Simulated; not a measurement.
A set of 12 reactions (ligand exchange), with CCSD(T)/CBS values in kJ/mol:

```
                                                                  reaction      ΔE
                                 `CN[SiH](N)N` + H–F → `CN[SiH](N)F` + NH₃   -97.3
                                `[F][Cd][SH]` + HCl → `[SH][Cd][Cl]` + H–F   -87.0
           `C[SiH2]C(F)BF` + `C[SiH](S)Cl` → `C[SiH2]S[SiH](C)Cl` + `FBCF`   -78.1
           `[BH2][GeH2][CH2][SiH3]` + PH₃ → `[BH2][GeH2][PH2]` + `C[SiH3]`   -35.2
                           `CS[SiH](F)[SiH3]` + NH₃ → `CS[SiH](N)F` + SiH₄   -76.0
                     `C[SiH2][SiH](C)Cl` + H–F → `C[SiH2][SiH](F)Cl` + CH₄  -133.2
             `[NH2][GeH2][SiH2]O` + `C=N` → `C=[N][GeH2][NH2]` + `O[SiH3]`     2.1
`C[SiH](F)[O][AlH2]` + `O[SiH](O)S` → `C[SiH](F)S[SiH](O)O` + `[OH][AlH2]`    55.5
              `[SiH3][InH2]` + `C[NH][GeH3]` → `C[N]([GeH3])[InH2]` + SiH₄   -13.9
       `[F][GeH2][SH]` + `[CH3][Zn][TeH]` → `[CH3][Zn][Te][GeH2][F]` + H₂S   -38.0
                `C[CH2][Al]([CH3])[F]` + H₂S → `[CH3][Al]([F])[SH]` + `CC`  -130.7
      `C=C[Si](O)(O)[SiH3]` + `O[Si]Br` → `[SiH3]O[Si]Br` + `C=C[SiH](O)O`  -107.5
```

Computed with an electronic-structure code on PBE0-D4/def2-TZVP structures; ΔE is electronic, products minus reactants. CCSD(T)/CBS adds triple-zeta CCSD(T) − MP2 to the extrapolated MP2 energy (def2 sets, frozen cores). This one scheme is used for every species. Functionals use def2-TZVPP. B3LYP here is the variant with VWN-RPA as its local correlation; programs differ in this. def2 core potentials past Kr. For Br, Cd, Ge, In, Te outer-core shells are correlated without core-valence functions, which leaves a few kJ/mol of doubt a bond. Scalar relativity is left out up to krypton. Each species was taken in one conformer, which may not be the lowest.

**Question.** Give the mean, mean absolute and largest difference (level minus CCSD(T)/CBS, kJ/mol) for: PBE0-D4, B3LYP-D4, ωB97X-V, ωB97M-V, B2PLYP, PBE0, B3LYP, HF/def2-TZVPP, CCSD/def2-TZVPP, CCSD(T)/def2-TZVPP, HF/def2-QZVPP, HF/CBS(def2), MP2/CBS(def2), CCSD/CBS(def2). (Estimate.)

**Answer.** The calculation gave: 
```tsv
level	mean	mean absolute	largest
PBE0-D4	4.9	8.5	24.0
B3LYP-D4	1.4	4.6	11.5
ωB97X-V	2.0	4.3	13.0
ωB97M-V	0.9	4.0	13.7
B2PLYP	-0.5	6.2	-11.9
PBE0	5.3	8.7	28.3
B3LYP	2.2	9.0	19.4
HF/def2-TZVPP	-5.7	17.3	32.8
CCSD/def2-TZVPP	0.9	4.3	9.5
CCSD(T)/def2-TZVPP	1.0	2.1	4.5
HF/def2-QZVPP	-6.0	17.8	35.3
HF/CBS(def2)	-6.0	17.9	35.6
MP2/CBS(def2)	-4.3	5.1	-8.2
CCSD/CBS(def2)	-0.1	2.5	6.2
```

The largest T1 diagnostic in the set is 0.016, for `[F][Cd][SH]` (customary mark 0.02).

CCSD(T)/CBS is a level of theory with its own doubt, and the functionals carry their triple-zeta basis error, so these figures describe this set and don't rank the functionals.

Wall-clock times of runs on species here (2 to 15 atoms): PBE0-D4/def2-TZVPP single point (43 runs), 0.15 to 9.6 s each on 2 to 4 threads, plus one NVIDIA H100 GPU for 7 of the runs; wB97X-V/def2-TZVPP single point (43 runs), 0.4 to 21 s each on 2 to 4 threads, plus one NVIDIA H100 GPU for 7 of the runs; MP2/def2-QZVPP single point (30 runs), 3.1 to 44 s each on 2 to 4 threads, plus one NVIDIA H100 GPU for 6 of the runs; PBE0-D4/def2-TZVP vibrational analysis (30 runs), 1.2 s to 3.3 min each on 2 to 4 threads, plus one NVIDIA H100 GPU for 2 of the runs. They ran on various AMD EPYC, Arm Neoverse and Intel Xeon processors (where recorded). Some hosts and some GPUs were shared, so the times are rough. The program was a development build.
